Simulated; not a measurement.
Species: Nd IV. Configuration: [Xe] 4f2 6p1 (not the ground configuration). Calculated with a radial shooting solver on a logarithmic mesh with Libxc functionals: scalar-relativistic Kohn-Sham, PBE, spin-polarised, spherical densities, point nucleus; open shells are filled with parallel spins first (spin-orbit coupling, left out, can overturn this in heavy ions).

Unscreened Slater integrals over Kohn-Sham orbitals (eV). They are taken over the spin-up orbitals. Empty in this configuration: 5d.

integral     value
F0(6p,6p)   6.6896
F2(6p,6p)   3.7134
F0(6p,4f)   8.7373
F2(6p,4f)   1.4187
G2(6p,4f)  0.37691
G4(6p,4f)  0.34945
F0(6p,5p)   8.2688
F2(6p,5p)   2.3777
G0(6p,5p)  0.45899
G2(6p,5p)  0.63859
F0(6p,5s)   8.3975
G1(6p,5s)  0.74217
F0(6p,5d)   7.9062
F2(6p,5d)   3.0348
G1(6p,5d)   1.3494
G3(6p,5d)   1.1635
F0(4f,4f)   27.842
F2(4f,4f)   13.333
F4(4f,4f)   8.3838
F6(4f,4f)   6.0365
F0(4f,5p)   18.375
F2(4f,5p)   6.6501
G2(4f,5p)   3.4246
G4(4f,5p)   2.6882
F0(4f,5s)   20.214
G3(4f,5s)   3.9281
F0(4f,5d)   14.534
F2(4f,5d)   4.1357
F4(4f,5d)   2.1051
G1(4f,5d)   1.9054
G3(4f,5d)   1.6123
G5(4f,5d)   1.2485
F0(5p,5p)   15.454
F2(5p,5p)   8.3887
F0(5p,5s)   16.353
G1(5p,5s)   11.050
F0(5p,5d)   13.055
F2(5p,5d)   6.5456
G1(5p,5d)   7.7708
G3(5p,5d)   4.8544
F0(5s,5s)   17.487
F0(5s,5d)   13.527
G2(5s,5d)   5.1319
F0(5d,5d)   11.598
F2(5d,5d)   6.1537
F4(5d,5d)   4.1263

Derived for the open shells (J is the average intra-shell exchange parameter used in DFT+U). 4f: F4/F2 = 0.629, F6/F2 = 0.453, J = (286 F2 + 195 F4 + 250 F6)/6435 = 1.081 eV. 6p: J = F2/5 = 0.7427 eV.

Cost: the calculation behind this took 0.29 s of wall time on one thread (processor not recorded).
